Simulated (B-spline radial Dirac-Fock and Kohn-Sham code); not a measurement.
Two-hole binding energies of Rn⁷⁰⁺

System: the Rn⁷⁰⁺ ion, configuration [Ne] 3s2 3p4.

Level of theory: multi-electron Dirac-Fock with separately optimised hole states, Breit and Lamb-shift corrections added in first order; a B-spline atomic structure program. U is the two-hole binding energy less the two single-hole energies, the effective repulsion of the holes after relaxation. Each two-hole energy is an average over J within one jj subconfiguration.

| holes | E(a) (eV) | E(b) (eV) | E(ab) (eV) | U (eV) |
| --- | --- | --- | --- | --- |
| 1s⁻² | 104567.5 | 104567.5 | ? | ? |
| 1s⁻¹ 2p1/2⁻¹ | 104567.5 | 23305.5 | 128537.9 | 664.9 |
| 2s⁻² | 23966.5 | 23966.5 | 48323.6 | 390.6 |
| 2s⁻¹ 2p1/2⁻¹ | 23966.5 | 23305.5 | 47654.7 | 382.7 |
| 2p1/2⁻² | 23305.5 | 23305.5 | 47097.4 | 486.5 |
| 2p1/2⁻¹ 3s⁻¹ | 23305.5 | 9546.2 | 33059.6 | 207.9 |

Question: Give the missing two-hole energy and U.

Answer: E(ab) = 211050.6 eV and U = 1915.5 eV.

Values without a named source are computed, but for edge energies of neutral atoms, which are taken from tables.
